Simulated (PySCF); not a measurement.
PySCF job for but-1-yne (C₄H₆), SMILES C(C#C)C, ωB97X/def2-TZVP. The structure is a stationary point at B3LYP-D3(BJ)/def2-SVP.

```python
import numpy as np
from pyscf import gto, scf, dft, lo
from pyscf.data import radii
from pyscf.prop.polarizability import rks as pol

mol = gto.M(
    atom='''
    C    -0.26286486   -1.96734859    0.00000000
    C     0.16162525   -0.83270026   -0.00000000
    C     0.64552904    0.54780865   -0.00000000
    C    -0.48436904    1.58851402    0.00000000
    H    -0.63291940   -2.97480196    0.00000000
    H     1.29406001    0.69926946    0.88098646
    H     1.29406000    0.69926946   -0.88098645
    H    -0.06925747    2.60820256    0.00000000
    H    -1.12273273    1.47520882   -0.88935382
    H    -1.12273272    1.47520882    0.88935381
    ''',
    basis='def2-TZVP',
    charge=0,
    spin=0,
    symmetry=True,
    max_memory=1600,
    verbose=4,
)
mf = dft.RKS(mol, xc='wb97x').density_fit(auxbasis='def2-universal-jkfit')
mf.grids.level = 3
mf.conv_tol = 1e-10
mf.max_cycle = 100
mf.kernel()
mf.analyze()

# [left out here: the lines that compute and print the populations, bond orders and multipoles]
```

It prints:

```
PySCF version 2.14.0

[INPUT] verbose = 4
[INPUT] num. atoms = 10
[INPUT] num. electrons = 30
[INPUT] charge = 0
[INPUT] spin (= nelec alpha-beta = 2S) = 0
[INPUT] symmetry True subgroup None
[INPUT] Mole.unit = angstrom
[INPUT] Symbol           X                Y                Z      unit          X                Y                Z       unit  Magmom
[INPUT]  1 C     -0.262864860000  -1.967348590000   0.000000000000 AA   -0.496742593172  -3.717750026649   0.000000000000 Bohr   0.0
[INPUT]  2 C      0.161625250000  -0.832700260000   0.000000000000 AA    0.305427457314  -1.573575435254   0.000000000000 Bohr   0.0
[INPUT]  3 C      0.645529040000   0.547808650000   0.000000000000 AA    1.219873091053   1.035208317168   0.000000000000 Bohr   0.0
[INPUT]  4 C     -0.484369040000   1.588514020000   0.000000000000 AA   -0.915324828818   3.001856442832   0.000000000000 Bohr   0.0
[INPUT]  5 H     -0.632919400000  -2.974801960000   0.000000000000 AA   -1.196044324924  -5.621560979219   0.000000000000 Bohr   0.0
[INPUT]  6 H      1.294060010000   0.699269460000   0.880986460000 AA    2.445419007652   1.321427766673   1.664823128850 Bohr   0.0
[INPUT]  7 H      1.294060000000   0.699269460000  -0.880986450000 AA    2.445418988755   1.321427766673  -1.664823109953 Bohr   0.0
[INPUT]  8 H     -0.069257470000   2.608202560000   0.000000000000 AA   -0.130877650380   4.928788515789   0.000000000000 Bohr   0.0
[INPUT]  9 H     -1.122732730000   1.475208820000  -0.889353820000 AA   -2.121657370785   2.787740646343  -1.680635147636 Bohr   0.0
[INPUT] 10 H     -1.122732720000   1.475208820000   0.889353810000 AA   -2.121657351888   2.787740646343   1.680635128738 Bohr   0.0

nuclear repulsion = 102.377030883962
point group symmetry = Cs
symmetry origin: [1.88972612e-09 5.03926962e-09 7.40148683e-18]
symmetry axis x: [ 1.00000000e+00 -6.63975233e-10  5.49442075e-09]
symmetry axis y: [-6.63975234e-10 -1.00000000e+00  1.24804409e-10]
[...]
MO #91 (A" #29), energy= 2.41571064679074 occ= 0
MO #92 (A" #30), energy= 2.42276183087641 occ= 0
MO #93 (A' #63), energy= 2.42295417214365 occ= 0
MO #94 (A' #64), energy= 2.45551816826838 occ= 0
MO #95 (A' #65), energy= 2.46643781722927 occ= 0
MO #96 (A" #31), energy= 2.56409073261185 occ= 0
MO #97 (A" #32), energy= 2.58690639671409 occ= 0
MO #98 (A' #66), energy= 2.60101880504845 occ= 0
MO #99 (A' #67), energy= 2.62016423750961 occ= 0
MO #100 (A' #68), energy= 2.64106863623441 occ= 0
MO #101 (A" #33), energy= 2.64258775312802 occ= 0
MO #102 (A" #34), energy= 2.66062557677739 occ= 0
MO #103 (A' #69), energy= 2.68958013363453 occ= 0
MO #104 (A' #70), energy= 2.73541305559935 occ= 0
MO #105 (A" #35), energy= 2.73651923556324 occ= 0
MO #106 (A' #71), energy= 2.7797085187522 occ= 0
MO #107 (A" #36), energy= 2.83558724219492 occ= 0
MO #108 (A' #72), energy= 2.85164267051102 occ= 0
MO #109 (A' #73), energy= 2.87693394242687 occ= 0
MO #110 (A' #74), energy= 2.94240773241046 occ= 0
MO #111 (A' #75), energy= 2.94723300855998 occ= 0
MO #112 (A' #76), energy= 2.99015335129306 occ= 0
MO #113 (A" #37), energy= 3.01156028461093 occ= 0
MO #114 (A" #38), energy= 3.04949100864539 occ= 0
MO #115 (A' #77), energy= 3.07858000757506 occ= 0
MO #116 (A" #39), energy= 3.08453417538586 occ= 0
MO #117 (A' #78), energy= 3.09539812138416 occ= 0
MO #118 (A" #40), energy= 3.12293580005972 occ= 0
MO #119 (A' #79), energy= 3.1314424136449 occ= 0
MO #120 (A' #80), energy= 3.16492816419529 occ= 0
MO #121 (A' #81), energy= 3.19959305629582 occ= 0
MO #122 (A" #41), energy= 3.21623144143661 occ= 0
MO #123 (A" #42), energy= 3.25218262497097 occ= 0
MO #124 (A' #82), energy= 3.26686723034078 occ= 0
MO #125 (A' #83), energy= 3.30085675033409 occ= 0
MO #126 (A" #43), energy= 3.33650474719698 occ= 0
MO #127 (A' #84), energy= 3.33871391379958 occ= 0
MO #128 (A' #85), energy= 3.37485964901439 occ= 0
MO #129 (A" #44), energy= 3.43790612055371 occ= 0
MO #130 (A' #86), energy= 3.4831501081527 occ= 0
MO #131 (A" #45), energy= 3.50041616142607 occ= 0
MO #132 (A" #46), energy= 3.54998378066802 occ= 0
MO #133 (A' #87), energy= 3.551039675777 occ= 0
MO #134 (A" #47), energy= 3.58742748230362 occ= 0
MO #135 (A' #88), energy= 3.60245870943958 occ= 0
MO #136 (A" #48), energy= 3.78951864168677 occ= 0
MO #137 (A' #89), energy= 3.83028968305477 occ= 0
MO #138 (A' #90), energy= 3.89616839619833 occ= 0
MO #139 (A" #49), energy= 3.95558814816457 occ= 0
MO #140 (A' #91), energy= 3.98550175324292 occ= 0
MO #141 (A" #50), energy= 4.04959174427294 occ= 0
MO #142 (A' #92), energy= 4.12141186518127 occ= 0
MO #143 (A' #93), energy= 4.20604354587207 occ= 0
MO #144 (A" #51), energy= 4.26288247975268 occ= 0
MO #145 (A' #94), energy= 4.29148530129072 occ= 0
MO #146 (A' #95), energy= 4.4220090551703 occ= 0
MO #147 (A" #52), energy= 4.4925117255946 occ= 0
MO #148 (A' #96), energy= 4.60491306563734 occ= 0
MO #149 (A" #53), energy= 4.63470105909753 occ= 0
MO #150 (A' #97), energy= 4.63534218558285 occ= 0
MO #151 (A' #98), energy= 4.82351950839236 occ= 0
MO #152 (A' #99), energy= 4.95617292776146 occ= 0
MO #153 (A" #54), energy= 5.06873151844183 occ= 0
MO #154 (A' #100), energy= 5.12842057626237 occ= 0
MO #155 (A' #101), energy= 5.19070356418797 occ= 0
MO #156 (A' #102), energy= 5.59149496188202 occ= 0
MO #157 (A' #103), energy= 22.3271773458142 occ= 0
MO #158 (A' #104), energy= 22.5497030126833 occ= 0
MO #159 (A' #105), energy= 22.5653939531679 occ= 0
MO #160 (A' #106), energy= 23.4953168752238 occ= 0
 ** Mulliken pop on meta-lowdin orthogonal AOs  **
 ** Mulliken pop  **
pop of  0 C 1s            1.99990
pop of  0 C 2s            1.00116
pop of  0 C 3s            0.00503
pop of  0 C 4s            0.00052
pop of  0 C 5s            0.00016
pop of  0 C 2px           1.04182
pop of  0 C 2py           1.13081
pop of  0 C 2pz           1.03838
pop of  0 C 3px           0.00147
pop of  0 C 3py           0.00439
pop of  0 C 3pz           0.00107
pop of  0 C 4px           0.00075
pop of  0 C 4py           0.00158
pop of  0 C 4pz           0.00062
pop of  0 C 3dxy          0.00130
pop of  0 C 3dyz          0.00046
pop of  0 C 3dz^2         0.00078
pop of  0 C 3dxz          0.00006
pop of  0 C 3dx2-y2       0.00155
pop of  0 C 4dxy          0.00018
pop of  0 C 4dyz          0.00023
pop of  0 C 4dz^2         0.00003
pop of  0 C 4dxz          0.00004
pop of  0 C 4dx2-y2       0.00016
pop of  0 C 4f-3          0.00071
pop of  0 C 4f-2          0.00009
pop of  0 C 4f-1          0.00103
pop of  0 C 4f+0          0.00013
pop of  0 C 4f+1          0.00016
pop of  0 C 4f+2          0.00013
pop of  0 C 4f+3          0.00156
pop of  1 C 1s            1.99991
pop of  1 C 2s            0.96354
pop of  1 C 3s            0.00497
pop of  1 C 4s            0.00049
pop of  1 C 5s            0.00020
pop of  1 C 2px           0.99256
pop of  1 C 2py           1.06923
pop of  1 C 2pz           0.97794
pop of  1 C 3px           0.00239
pop of  1 C 3py           0.00391
pop of  1 C 3pz           0.00195
pop of  1 C 4px           0.00051
pop of  1 C 4py           0.00084
pop of  1 C 4pz           0.00040
pop of  1 C 3dxy          0.00124
pop of  1 C 3dyz          0.00055
pop of  1 C 3dz^2         0.00074
pop of  1 C 3dxz          0.00030
pop of  1 C 3dx2-y2       0.00151
pop of  1 C 4dxy          0.00027
pop of  1 C 4dyz          0.00038
pop of  1 C 4dz^2         0.00001
pop of  1 C 4dxz          0.00002
pop of  1 C 4dx2-y2       0.00021
pop of  1 C 4f-3          0.00074
pop of  1 C 4f-2          0.00014
pop of  1 C 4f-1          0.00088
pop of  1 C 4f+0          0.00016
pop of  1 C 4f+1          0.00013
pop of  1 C 4f+2          0.00016
pop of  1 C 4f+3          0.00130
pop of  2 C 1s            1.99991
pop of  2 C 2s            0.98020
pop of  2 C 3s            0.00218
pop of  2 C 4s            0.00103
pop of  2 C 5s            0.00008
pop of  2 C 2px           1.07002
pop of  2 C 2py           0.98766
pop of  2 C 2pz           1.13029
pop of  2 C 3px           0.00238
pop of  2 C 3py           0.00310
pop of  2 C 3pz           0.00229
pop of  2 C 4px           0.00040
pop of  2 C 4py           0.00106
pop of  2 C 4pz           0.00031
pop of  2 C 3dxy          0.00124
pop of  2 C 3dyz          0.00018
pop of  2 C 3dz^2         0.00138
pop of  2 C 3dxz          0.00143
pop of  2 C 3dx2-y2       0.00093
pop of  2 C 4dxy          0.00010
pop of  2 C 4dyz          0.00010
pop of  2 C 4dz^2         0.00008
pop of  2 C 4dxz          0.00027
pop of  2 C 4dx2-y2       0.00022
pop of  2 C 4f-3          0.00030
pop of  2 C 4f-2          0.00002
pop of  2 C 4f-1          0.00010
pop of  2 C 4f+0          0.00005
pop of  2 C 4f+1          0.00106
pop of  2 C 4f+2          0.00008
pop of  2 C 4f+3          0.00036
pop of  3 C 1s            1.99991
pop of  3 C 2s            1.02373
pop of  3 C 3s            0.00191
pop of  3 C 4s            0.00075
pop of  3 C 5s            0.00002
pop of  3 C 2px           1.06728
pop of  3 C 2py           1.06944
pop of  3 C 2pz           1.13621
pop of  3 C 3px           0.00239
pop of  3 C 3py           0.00243
pop of  3 C 3pz           0.00196
pop of  3 C 4px           0.00022
pop of  3 C 4py           0.00018
pop of  3 C 4pz           0.00018
pop of  3 C 3dxy          0.00149
pop of  3 C 3dyz          0.00011
pop of  3 C 3dz^2         0.00121
pop of  3 C 3dxz          0.00135
pop of  3 C 3dx2-y2       0.00043
pop of  3 C 4dxy          0.00005
pop of  3 C 4dyz          0.00005
pop of  3 C 4dz^2         0.00008
pop of  3 C 4dxz          0.00031
pop of  3 C 4dx2-y2       0.00032
pop of  3 C 4f-3          0.00019
pop of  3 C 4f-2          0.00002
pop of  3 C 4f-1          0.00009
pop of  3 C 4f+0          0.00001
pop of  3 C 4f+1          0.00111
pop of  3 C 4f+2          0.00006
pop of  3 C 4f+3          0.00045
pop of  4 H 1s            0.81976
pop of  4 H 2s            0.00691
pop of  4 H 3s            0.00373
pop of  4 H 2px           0.00021
pop of  4 H 2py           0.00101
pop of  4 H 2pz           0.00009
pop of  5 H 1s            0.86345
pop of  5 H 2s            0.00429
pop of  5 H 3s            0.00233
pop of  5 H 2px           0.00033
pop of  5 H 2py           0.00011
pop of  5 H 2pz           0.00051
pop of  6 H 1s            0.86345
pop of  6 H 2s            0.00429
pop of  6 H 3s            0.00233
pop of  6 H 2px           0.00033
pop of  6 H 2py           0.00011
pop of  6 H 2pz           0.00051
pop of  7 H 1s            0.88244
pop of  7 H 2s            0.00378
pop of  7 H 3s            0.00204
pop of  7 H 2px           0.00010
pop of  7 H 2py           0.00074
pop of  7 H 2pz           0.00002
pop of  8 H 1s            0.87843
pop of  8 H 2s            0.00381
pop of  8 H 3s            0.00217
pop of  8 H 2px           0.00033
pop of  8 H 2py           0.00003
pop of  8 H 2pz           0.00051
pop of  9 H 1s            0.87843
pop of  9 H 2s            0.00381
pop of  9 H 3s            0.00217
pop of  9 H 2px           0.00033
pop of  9 H 2py           0.00003
pop of  9 H 2pz           0.00051
 [note: PySCF takes these on meta-Lowdin orbitals]
 ** Mulliken atomic charges  **
charge of    0C =     -0.23626
charge of    1C =     -0.02756
charge of    2C =     -0.18881
charge of    3C =     -0.31394
charge of    4H =      0.16829
charge of    5H =      0.12898
charge of    6H =      0.12898
charge of    7H =      0.11087
charge of    8H =      0.11473
charge of    9H =      0.11473
Dipole moment(X, Y, Z, Debye):  0.18192,  0.79815, -0.00000
Mulliken charges [-0.087  -0.1986 -0.219  -0.331   0.2103  0.1313  0.1313  0.1205  0.1211
  0.1211] spin [0. 0. 0. 0. 0. 0. 0. 0. 0. 0.]
lowdin charges [-0.1177 -0.12   -0.2729 -0.2937  0.1283  0.1539  0.1539  0.1203  0.1239
  0.1239] spin [0. 0. 0. 0. 0. 0. 0. 0. 0. 0.]
meta_lowdin charges [-0.2363 -0.0276 -0.1888 -0.3139  0.1683  0.129   0.129   0.1109  0.1147
  0.1147] spin [0. 0. 0. 0. 0. 0. 0. 0. 0. 0.]
IAO charges [-0.2625 -0.0204 -0.2598 -0.3989  0.1967  0.1589  0.1589  0.1395  0.1438
  0.1438] spin [0. 0. 0. 0. 0. 0. 0. 0. 0. 0.]
bond order C1-C2: Mayer 2.869, Wiberg (Lowdin) 2.982
bond order C1-C3: Mayer -0.029, Wiberg (Lowdin) 0.259
bond order C2-C3: Mayer 1.022, Wiberg (Lowdin) 1.291
bond order C2-C4: Mayer -0.027, Wiberg (Lowdin) 0.164
bond order C3-C4: Mayer 0.977, Wiberg (Lowdin) 1.260
bond order C1-H5: Mayer 0.912, Wiberg (Lowdin) 0.918
bond order C2-H5: Mayer 0.048, Wiberg (Lowdin) 0.125
bond order C3-H6: Mayer 0.977, Wiberg (Lowdin) 0.828
bond order C3-H7: Mayer 0.977, Wiberg (Lowdin) 0.828
bond order C4-H8: Mayer 0.980, Wiberg (Lowdin) 0.909
bond order C4-H9: Mayer 0.975, Wiberg (Lowdin) 0.909
bond order C4-H10: Mayer 0.975, Wiberg (Lowdin) 0.909
dipole / D [ 0.1819  0.7982 -0.    ] traceless quadrupole (Buckingham) / D A [[-1.5254  3.0676  0.    ]
 [ 3.0676  3.8848 -0.    ]
 [ 0.     -0.     -2.3595]]
ESP charges [-0.5423  0.0087  0.1866 -0.3251  0.3375  0.0278  0.0278  0.0757  0.1016
  0.1016]
Isotropic polarizability 45.8763559345
Polarizability anisotropy 24.3450788596
```

The run converged. The polarizabilities are in bohr³. The printed anisotropy is formed from the diagonal elements of the tensor only; in this orientation the xy element is 5.57 bohr³, so the true, rotationally invariant anisotropy is larger than the printed value.

Cost: around 40 core-seconds (rough).
